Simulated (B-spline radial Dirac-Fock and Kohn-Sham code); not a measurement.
Radiative decay of the M4 hole in Bh⁶⁺

System: Bh⁶⁺, configuration 1s2 2s2 2p6 3s2 3p6 3d10 4s2 4p6 4d10 4f14 5s2 5p6 5d10 5f14 6s2 6p6 6d1 (predicted ground configuration).

Method: one-electron (LDA, Dirac) transition rates at Dirac-Fock energies. Computed with a radial atomic solver.

```
       line  multipole  energy (eV)  width (meV)  share (%)
Mζ2 (M4-N2)         E1       3486.1         19.9       4.00
      M4-N3         E1       4048.2         1.36      0.274
 Mβ (M4-N6)         E1       4968.1          408       82.1
      M4-O2         E1       5262.8         5.07       1.02
      M4-O3         E1       5414.7        0.355     0.0715
      M4-P2         E1       5730.4         1.02      0.206
      M4-O6         E1       5757.0         60.8       12.2
```

The listed lines hold 99.9 % of the radiative rate. The radiative width is 0.497 eV in the length form and 0.501 eV in the velocity form; the two differ because the transition energies are not eigenvalue differences of the potential that gave the orbitals.
